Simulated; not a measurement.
Two members of one family (Series [SnX3]-), computed with an electronic-structure code in the gas phase; def2 core potentials for Sn, no spin–orbit coupling. The two geometries come from different levels. A dash marks a value that wasn't run or was left out as unsound. The structures are stationary points that may keep the symmetry of their start. Remarks come from the PBE and PBE0 runs and from stability tests at other levels; not every state was tested. A HOMO above zero means that the electron is unbound at that level and held by the basis, or that self-interaction error raises the level; the energy of removing that electron tells which.

First: [SnCl3]- (singlet, charge -1, PBE-D4/def2-SVPD geometry).

Cartesian coordinates in Å:
```
Sn 0.7749 -0.4710 0.1610
Cl 0.5779 1.9055 1.0404
Cl -1.4249 -1.3883 1.0441
Cl 0.0721 -0.0461 -2.2455
```

| level | HOMO (eV) | vertical IE (eV) |
| --- | --- | --- |
| PBE-D4/def2-TZVPD | -2.00 | 4.52 |
| r2SCAN-D4/def2-TZVPD | -2.24 | 4.65 |
| PBE0-D4/def2-SVPD | -3.05 | – |
| PBE0-D4/def2-TZVPD | -2.98 | 4.74 |
| BHLYP-D4/def2-TZVPD | -3.88 | – |

Second: [SnMe3]- (singlet, charge -1, PBE0-D4/def2-SVPD geometry).

Cartesian coordinates in Å:
```
Sn -0.693 -0.445 -1.000
C -1.621 0.509 0.819
H -2.250 1.374 0.547
H -0.831 0.860 1.507
H -2.253 -0.212 1.363
C 0.862 1.176 -1.194
H 1.329 1.371 -0.213
H 0.413 2.117 -1.554
H 1.656 0.885 -1.903
C 0.667 -1.743 0.244
H 1.496 -2.142 -0.365
H 0.124 -2.598 0.679
H 1.101 -1.153 1.071
```

**Question.** Estimate how these quantities change from the first to the second (second minus first).

**Answer.** 
```csv
level,Δ HOMO (eV),Δ vertical IE (eV)
PBE-D4/def2-TZVPD,2.47,-2.53
r2SCAN-D4/def2-TZVPD,2.59,-2.71
PBE0-D4/def2-SVPD,2.81,–
PBE0-D4/def2-TZVPD,2.67,-2.75
BHLYP-D4/def2-TZVPD,2.81,–
```

Remarks: HOMO above zero at PBE or PBE0.

Run times: 24 timed runs behind this (inputs of 4 to 13 atoms) needed 1.2 to 30 s of wall time each (median 4.6 s), on 4 threads of Arm Neoverse V1 or Arm Neoverse V2. Of these: PBE0-D4/def2-SVPD single point (2 runs, 4 to 13 atoms), 1.2 to 2.1 s each; BHLYP-D4/def2-TZVPD single point (2 runs, 4 to 13 atoms), 2.4 to 3.7 s each; PBE0-D4/def2-TZVPD single point (6 runs, 4 to 13 atoms), 2.3 to 24 s each; PBE0-D4/def2-SVPD relaxation (13 atoms), 13 s. This isn't a like-for-like benchmark. The hosts were shared, and the program was a development build.
